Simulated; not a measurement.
`C=C[SiH2]Cl` + `BNC` → `BN(C)[SiH2]Cl` + ethylene  (ligand exchange at the Si–C bond)

Gas-phase electronic energies from the program, PBE0-D4/def2-TZVP geometries. CCSD(T)/CBS adds triple-zeta CCSD(T) − MP2 to the extrapolated MP2 energy (def2 sets, frozen cores). This one scheme is used for every species. Functionals use def2-TZVPP. HSE06 is defined as in plane-wave codes. Each species was taken in one conformer, which may not be the lowest.

```
       level  ΔE (eV)
    HSE06-D4    -0.37
      B2PLYP    -0.41
 HF/def2-SVP    -0.39
MP2/def2-SVP    -0.42
```

Q: What does CCSD(T)/CBS give? (An estimate is asked.)

A: The calculation gave: -0.46 eV. The listed levels differ from it by 0.09, 0.05, 0.07, 0.04 eV.

Largest T1 diagnostic among the species: 0.012.

Leaving LDA and LC-ωPBE aside and taking each functional with its dispersion term where it has one, the values, not all of them listed here, spread over 0.12 eV, from BHLYP-D4 to PBE-D4. LDA lies −0.05 eV from PBE without D4. From BLYP to BHLYP (50 % exact exchange), in def2-TZVPP and without D4, ΔE moves by −0.08 eV. The D4 term adds −0.06 eV with B3LYP and −0.04 eV with PBE0; it sums over pairs of atoms, weighted by their polarisabilities, and B3LYP, whose exchange is more repulsive, gets the larger term.

B3LYP here is the variant with VWN-RPA as its local correlation; programs differ in this.

CCSD(T)/CBS has its own doubt, a few kJ/mol and more with outer-core shells, so smaller differences from it don't rank the levels.

Wall times of runs on species here (6 to 12 atoms): LC-wPBE/def2-TZVPP single point (3 runs), 0.65 to 3.2 s each; CCSD(T)/def2-SVP single point (4 runs), 0.35 to 4.8 s each; PBE0-D4/def2-TZVP relaxation (4 runs), 2.9 to 43 s each; PBE0-D4/def2-TZVP vibrational analysis (4 runs), 12 s to 3.1 min each. They ran on 2 to 4 threads of various AMD EPYC, Arm Neoverse and Intel Xeon processors (where recorded). Some hosts were shared, and the program was a development build.
